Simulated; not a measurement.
Reactions of BGeH$_{5}$O (`[BH2][GeH2][OH]`).

Calculated with an electronic-structure code (gas phase, PBE0-D4/def2-TZVP geometries, no zero-point term in ΔE). CCSD(T)/CBS adds triple-zeta CCSD(T) − MP2 to the extrapolated MP2 energy (def2 sets, frozen cores). This one scheme is used for every species. For As, Ge, Se outer-core shells are correlated without core-valence functions, which leaves a few kJ/mol of doubt a bond. Scalar relativity is left out up to krypton. Each species was taken in one conformer, which may not be the lowest.

Q: Order these by ΔE at CCSD(T)/CBS, lowest first. (Estimate.)
A. `[BH2][GeH2][OH]` + `C=C[NH][GeH3]` → `B[N]([GeH3])C=C` + `[OH][GeH3]`
B. `[BH2][GeH2][OH]` + `[SiH3]S` → `[OH][GeH2][SiH2]S` + BH₃
C. `[BH2][GeH2][OH]` + `O[SiH2][GeH3]` → `BO[SiH2][GeH3]` + `[OH][GeH3]`
D. `[BH2][GeH2][OH]` + `F[SiH2][SeH]` → `[OH][GeH2][SeH]` + `B[SiH2]F`
E. `[BH2][GeH2][OH]` + `C=CCN[SiH3]` → `BNCC=C` + `[OH][GeH2][SiH3]`
F. `[BH2][GeH2][OH]` + `[SiH3]C[AsH2]` → `B[AsH]C[SiH3]` + `[OH][GeH3]`
G. `[BH2][GeH2][OH]` + `CCl` → `[OH][GeH2][CH2]Cl` + BH₃

A: A (-38.2 kcal/mol), C (-35.9 kcal/mol), E (-32.2 kcal/mol), F (-8.7 kcal/mol), B (-5.5 kcal/mol), G (+1.1 kcal/mol), D (+3.5 kcal/mol).

Largest T1 diagnostic: 0.014, for `B[AsH]C[SiH3]`.

Wall times of runs on species here: PBE0-D4/def2-TZVP vibrational analysis (15 runs), 3.5 s to 4.2 min each. They ran on 2 to 4 threads of various Arm Neoverse and Intel Xeon processors (where recorded). Some shared hosts; development build.
